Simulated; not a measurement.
At III, configuration [Hg] 6p3. Calculated with a radial shooting solver on a logarithmic mesh with Libxc functionals: scalar-relativistic Kohn-Sham, AM05, spin-polarised, spherical densities, point nucleus; open shells are filled with parallel spins first (spin-orbit coupling, left out, can overturn this in heavy ions).

Radial electron density D(r) = 4 pi r^2 rho(r):

```
   r/bohr * D(r) (the largest magnitude, 163, reaches the edge; | marks zero)
 0.003095 |                   *
 0.004161 |                          *
 0.005639 |                                 *
 0.007581 |                                      *
  0.01027 |                                       *
  0.01381 |                                     *
  0.01872 |                                   *
  0.02517 |                                     *
  0.03411 |                                               *
  0.04623 |                                                      *
  0.06216 |                                                 *
  0.08424 |                                          *
   0.1133 |                                                 *
   0.1535 |                                                *
   0.2064 |                                *
   0.2797 |                                *
    0.376 |                                 *
   0.5096 |                 *
   0.6907 |          *
   0.9286 |       *
    1.258 |   *
    1.692 | *
    2.293 |*
    3.083 *
    4.178 *
    5.618 *
```

D(r) has 4 maxima, at r = 0.00995, 0.0474, 0.132, 0.334 bohr, and minima at 0.0195, 0.0842, 0.236 bohr, inside which lie 1.86, 10.98, 30.06 electrons.

Run time: the calculation behind this took 0.37 s on one thread (processor not recorded).
